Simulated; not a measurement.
Reactions of C2H9PSi (`CC[SiH2]P`).

Gas-phase electronic energies from the program, PBE0-D4/def2-TZVP geometries. CBS: MP2 limit from def2 TZ/QZ plus the TZ coupled-cluster correction, frozen cores. This one scheme is used for every species. Functionals use def2-TZVPP. For Ge, Se outer-core shells are correlated without core-valence functions, which leaves a few kJ/mol of doubt a bond. Scalar relativity is left out up to krypton. Each species was taken in one conformer, which may not be the lowest.

```tsv
reaction	ωB97X-V (kJ/mol)
`CC[SiH2]P` + HCl → `P[SiH2]CCl` + CH₄	14
`CC[SiH2]P` + `N=C(F)F` → `FC(F)=NP` + `CC[SiH3]`	45
`CC[SiH2]P` + `[CH3][GeH3]` → `[CH3][GeH2][SiH2]P` + `CC`	-25
`CC[SiH2]P` + `C#C` → `C#C[SiH2]P` + `CC`	-44
`CC[SiH2]P` + NH₃ → `CC[SiH2]N` + PH₃	-26
`CC[SiH2]P` + `COC(C)=O` → `CCC(=O)OC` + `C[SiH2]P`	-12
`CC[SiH2]P` + `N=C(O)O` → `OC(O)=NP` + `CC[SiH3]`	32
`CC[SiH2]P` + `SC=[Se]` → `PSC=[Se]` + `CC[SiH3]`	18
`CC[SiH2]P` + NH₃ → `N[SiH2]P` + `CC`	-50
`CC[SiH2]P` + CH₃OH → `COC[SiH2]P` + CH₄	33
```

(1) Give the CCSD(T)/CBS values in the same order. (An estimate is asked.)

Largest T1 diagnostic: 0.017, for `SC=[Se]`.

Answers

(1) Computed: 16, 50, -28, -44, -23, -11, 37, 16, -48, 39 kJ/mol.

Wall times of runs on species here: PBE0-D4/def2-TZVP vibrational analysis (23 runs), 1.5 s to 3.4 min each. They ran on 2 to 4 threads of various AMD EPYC and Arm Neoverse processors (where recorded), plus one NVIDIA H100 GPU for one of the runs. Some shared hosts and GPUs; development build.
